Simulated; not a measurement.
Ge V, 28 electrons, occupied as [Ne] 3s2 3p5.5 3d10 4f0.5 (fractional occupations, a model configuration). Method: Dirac Kohn-Sham, LDA (Slater exchange, VWN5 correlation), spin-unpolarised, spherical densities, point nucleus; open shells fill j = l - 1/2 first; computed with a radial shooting solver on a logarithmic mesh with Libxc functionals.

Radial electron density D(r) = 4 pi r^2 rho(r):

r (bohr),D(r) (e/bohr)
0.002403,1.633
0.003205,2.715
0.00424,4.381
0.00561,6.918
0.007483,10.75
0.009901,15.88
0.01321,22.54
0.01747,29.66
0.0233,36.07
0.03083,39.28
0.0408,38.12
0.05441,33.87
0.072,31.73
0.09603,36.16
0.1271,43.75
0.1695,44.19
0.2242,33.68
0.2967,23.89
0.3957,25.04
0.5236,28.25
0.6983,22.18
0.9239,11.42
1.232,3.771
1.63,0.8676
2.157,0.2000
2.877,0.1588
3.807,0.1510
5.078,0.07112
6.719,0.01281
8.961,0.0005816

D(r) has 4 maxima, at r = 0.0329, 0.149, 0.515, 3.27 bohr, and minima at 0.0697, 0.329, 2.57 bohr, inside which lie 2.09, 11.06, 27.59 electrons.

Run time: the run behind this needed 0.1 s of wall time on one thread (processor not recorded).
